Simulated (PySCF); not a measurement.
Intended: C$_{3}$H$_{9}$FMgSi, singlet, at a GFN2-xTB geometry (such geometries of metal compounds can be far from the true shape), WB97X/6-31G (PySCF).

Here is a job for PySCF.
```python
from pyscf import gto, scf, dft

mol = gto.M(
    atom='''
Mg    0.671543    1.311512    0.792926
F     1.357417    2.651014    1.602775
Si   -0.308912   -0.603301   -0.364749
C    -2.209183   -0.607970   -0.135508
C     0.402817   -2.233753    0.341414
C     0.087766   -0.514673   -2.235148
H    -2.671001   -1.452419   -0.642454
H    -2.476935   -0.669471    0.917026
H    -2.654611    0.300025   -0.536057
H     0.187560   -2.327928    1.403533
H     1.482952   -2.275312    0.219416
H    -0.018498   -3.103412   -0.158137
H     1.161569   -0.521683   -2.408929
H    -0.311500    0.395197   -2.677895
H    -0.338435   -1.357675   -2.774653
''',
    basis='6-31g',
    charge=0,
    spin=0,
    verbose=3,
)

mf = dft.RKS(mol)
mf.xc = 'wb97x'
mf.omega = 0
mf.kernel()
```

Output, abridged:

```
converged SCF energy = -756.641730189564
```

Task: Diagnose this run.

Result: mf.omega = 0 was set on a range-separated functional. The run ends without an error, but with the wrong result: -756.64173 Eh against -709.07068 Eh for the correct input (-47.57 Eh). Mend: drop the line.
```diff
 mf.xc = 'wb97x'
-mf.omega = 0
 mf.kernel()
```
